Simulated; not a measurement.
Values are calculated unless marked as measured or tabulated.
Db3+, 102 electrons, occupied as [Rn] 5f14 6d2. Level of theory: Dirac Kohn-Sham, BLYP, spin-unpolarised, spherical densities, finite nucleus; open shells fill j = l - 1/2 first; Fermi nuclear charge, rms radius 5.96 fm (estimated from 0.836 A^(1/3) + 0.57 fm) (a radial shooting solver on a logarithmic mesh with Libxc functionals).

Radial electron density D(r) = 4 pi r^2 rho(r):

r (bohr)   D(r) (e/bohr)
0.0008766          42.28
0.001188           59.07
0.00161            80.39
0.002182           105.8
0.002981           134.0
0.00404            159.1
0.005475           175.6
0.007421           177.9
0.01006            166.3
0.01363            153.6
0.01847            159.6
0.02503            188.9
0.03393            209.8
0.04598            191.0
0.06282            172.7
0.08514            201.9
0.1154             197.0
0.1564             144.4
0.2119             155.9
0.2872             137.3
0.3893             71.23
0.5276             61.06
0.715              49.79
0.969              28.73
1.313              14.97
1.794              5.679
2.431              1.494
3.295             0.2749
4.466            0.02815
6.053          0.0009669

D(r) has 5 maxima, at r = 0.00663, 0.0342, 0.0983, 0.235, 0.536 bohr, and minima at 0.0149, 0.0604, 0.171, 0.475 bohr, inside which lie 2.17, 10.68, 30.41, 63.76 electrons.

Time and hardware: the run behind this needed 0.2 s of wall time on one thread (processor not recorded).
